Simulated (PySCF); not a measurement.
Ga(Cl)3(OH2) (Cl3GaH2O), SMILES O.[Cl][Ga]([Cl])[Cl] (of its parts, which are bonded in the computed structure), neutral, multiplicity 1.

The structure is a stationary point at B3LYP-D3(BJ)/def2-SVP. The structure was generated by enumeration; whether it is a known compound was not checked.

Two levels are set side by side: PBE/def2-TZVP (PySCF) and ωB97X/def2-TZVP (PySCF). Same geometry, gas phase. Differences are taken from unrounded values.

```tsv
quantity	ωB97X
orbital gap (eV)	12.23
highest occupied level (eV)	-11.36
lowest empty level (eV)	0.87
dipole moment (D)	4.50
mean polarisability (bohr³)	66.2
```

Question: What does PBE give, and how far is it from ωB97X? (An estimate is asked for; the answer gives what the named calculation found.)

Answer: 
| quantity | PBE | PBE minus ωB97X |
|---|---|---|
| orbital gap (eV) | 5.29 | -6.94 |
| highest occupied level (eV) | -7.46 | 3.90 |
| lowest empty level (eV) | -2.17 | -3.04 |
| dipole moment (D) | 4.33 | -0.17 |
| mean polarisability (bohr³) | 70.9 | 4.7 |

Without exact exchange PBE keeps part of each electron's self-repulsion, which lifts occupied levels and narrows the gap. PBE's more diffuse valence density responds more strongly to a field. Differences between two approximate levels are no errors against the true value.

Rough cost on one machine, each run with all the roots and properties that it gave: ωB97X against PBE within a factor of 2.
